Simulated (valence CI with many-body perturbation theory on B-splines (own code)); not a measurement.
# Energy levels of Fl XXXIV

Method: relativistic CI+MBPT: three valence electrons over a frozen Dirac-Fock core [Xe] 4f14 5d10, a basis of 7 s, 7 p, 7 d, 7 f, 4 g, 2 h functions for each j, with the one-electron correlation potential Σ1 (screened to all orders), the two-electron term Σ2, the three-electron term Σ3, Breit, model QED; selected single and double excitations, second order for the rest, scaled by the run's own slope (own B-spline code, finite nucleus).

No measured spectrum was set against this ion. As an estimate, large intervals hold to a few tenths of a per cent, small ones and those within an open d or f shell to about a per cent. Excitations out of the core, of the other parity, are not computed and may begin above about 169 eV (a cautious bound); beyond it only levels of the ground parity were kept, without lifetimes. The start configuration was taken from a lighter ion of the sequence.

Levels 1 to 45 of 148, with energies above the lowest level, (5f5/2^3) J=9/2. "Leading %" is the weight of the configuration and term that name the level; weights of strongly mixed levels are sums over their largest components and can fall short. In the jj column 3d3/2^4 stands for four electrons in 3d with j = 3/2. Lifetimes count E1, E2, E3, M1 and M2 decay at the calculated energies, and are blank where another channel may lead or the interval is too uncertain; long ones can be off by a factor of two.

```
No.  Configuration  Term     J  E (eV)  Leading %  Lifetime      g              Leading jj
  1            5f3   4I°   9/2   0.000         60            0.814          5f5/2^3 (98 %)
  2            5f3   2D°   3/2   3.466         43            0.801          5f5/2^3 (98 %)
  3            5f3   4G°   5/2   5.789         43    203 ms  0.801          5f5/2^3 (96 %)
  4            5f3   4I°  11/2   9.033         87   86.5 μs  0.979    5f5/2^2 5f7/2 (99 %)
  5            5f3   2G°   9/2  10.953         35    140 μs  0.998    5f5/2^2 5f7/2 (97 %)
  6            5f3   4F°   5/2  12.155         65    162 μs  0.996    5f5/2^2 5f7/2 (99 %)
  7            5f3   4S°   3/2  12.235         37    176 μs  1.272    5f5/2^2 5f7/2 (98 %)
  8            5f3   2K°  13/2  12.275         54   3.64 ms  1.006    5f5/2^2 5f7/2 (94 %)
  9            5f3   2G°   7/2  12.472         52    518 μs  0.989    5f5/2^2 5f7/2 (99 %)
 10            5f3   4G°   7/2  13.947         56    138 μs  1.070    5f5/2^2 5f7/2 (96 %)
 11            5f3   2L°  15/2  14.046         46   41.1 ms  1.023    5f5/2^2 5f7/2 (95 %)
 12            5f3   4D°   5/2  14.977         39    138 μs  1.097    5f5/2^2 5f7/2 (97 %)
 13            5f3   4D°   1/2  15.039         64    181 μs  0.232    5f5/2^2 5f7/2 (99 %)
 14            5f3   4D°   3/2  15.061         43    387 μs  1.053    5f5/2^2 5f7/2 (96 %)
 15            5f3   2I°  11/2  15.338         43   2.02 ms  1.040    5f5/2^2 5f7/2 (97 %)
 16            5f3   2H°   9/2  16.540         36   2.39 ms  1.074    5f5/2^2 5f7/2 (88 %)
 17            5f3   4I°  13/2  19.662         65   53.4 μs  1.048    5f5/2 5f7/2^2 (95 %)
 18         5f2 6s    4H   7/2  21.071         83   33.8 μs  0.705       5f5/2^2 6s (99 %)
 19            5f3   4D°   7/2  21.434         36    166 μs  1.208    5f5/2^2 5f7/2 (56 %)
 20            5f3   2H°   9/2  21.465         41   63.1 μs  1.074    5f5/2 5f7/2^2 (98 %)
 21            5f3   4I°  15/2  22.026         50    119 μs  1.079    5f5/2 5f7/2^2 (88 %)
 22            5f3   2H°  11/2  22.140         65    108 μs  1.096    5f5/2 5f7/2^2 (96 %)
 23            5f3   2G°   7/2  22.237         37   95.2 μs  1.110    5f5/2 5f7/2^2 (77 %)
 24         5f2 6s    4H   9/2  22.341         44   8.69 μs  0.983       5f5/2^2 6s (98 %)
 25            5f3   4S°   3/2  22.492         39   68.2 μs  1.280    5f5/2 5f7/2^2 (98 %)
 26         5f2 6s    4F   3/2  23.316         72   1.91 μs  0.525       5f5/2^2 6s (96 %)
 27            5f3   2D°   5/2  23.668         68    106 μs  1.176    5f5/2 5f7/2^2 (98 %)
 28            5f3   4G°   9/2  23.762         43   76.4 μs  1.096    5f5/2 5f7/2^2 (94 %)
 29         5f2 6s    4F   5/2  24.246         41   1.12 μs  1.059       5f5/2^2 6s (97 %)
 30            5f3   2P°   1/2  24.523         64    111 μs  0.424    5f5/2 5f7/2^2 (99 %)
 31            5f3   2I°  11/2  24.685         36    133 μs  1.090    5f5/2 5f7/2^2 (97 %)
 32            5f3   2I°  13/2  25.095         85    188 μs  1.053    5f5/2 5f7/2^2 (99 %)
 33            5f3   2D°   3/2  25.562         46   58.7 μs  1.004    5f5/2 5f7/2^2 (98 %)
 34            5f3   2L°  17/2  25.615        100    206 μs  1.056   5f5/2 5f7/2^2 (100 %)
 35            5f3   2F°   5/2  26.207         49   46.8 μs  0.979    5f5/2 5f7/2^2 (98 %)
 36            5f3   2F°   7/2  27.430         35    103 μs  1.141    5f5/2 5f7/2^2 (78 %)
 37            5f3   2G°   9/2  28.496         75    131 μs  1.079    5f5/2 5f7/2^2 (89 %)
 38         5f2 6s    4P   1/2  29.622         61   6.20 μs  2.221       5f5/2^2 6s (94 %)
 39            5f3   2F°   7/2  29.628         52   31.1 μs  1.060    5f5/2 5f7/2^2 (92 %)
 40            5f3   2K°  15/2  31.147         51   51.7 μs  1.096          5f7/2^3 (93 %)
 41         5f2 6s    4H  11/2  31.315         85   5.52 μs  1.122   5f5/2 5f7/2 6s (98 %)
 42         5f2 6s    4H   9/2  31.650         52   4.10 μs  1.036   5f5/2 5f7/2 6s (98 %)
 43         5f2 6s    4F   7/2  32.027         82   2.09 μs  1.165  5f5/2 5f7/2 6s (100 %)
 44            5f3   2G°   9/2  32.693         50   49.5 μs  1.115          5f7/2^3 (93 %)
 45         5f2 6s    2H   9/2  33.078         47   1.03 μs  1.074   5f5/2 5f7/2 6s (99 %)
```

Where two levels of one J and parity lie close, their mixing, g and order are uncertain.

The ionisation energy to 5f2 3H_4 of the next ion comes out as 973.66 eV. All 148 levels together are meant to be complete up to 168.876 eV.

Timing: the run behind this took 83 s of wall time on one thread of Intel Xeon at 2.3 GHz. The host was shared with other jobs, which can slow a run.
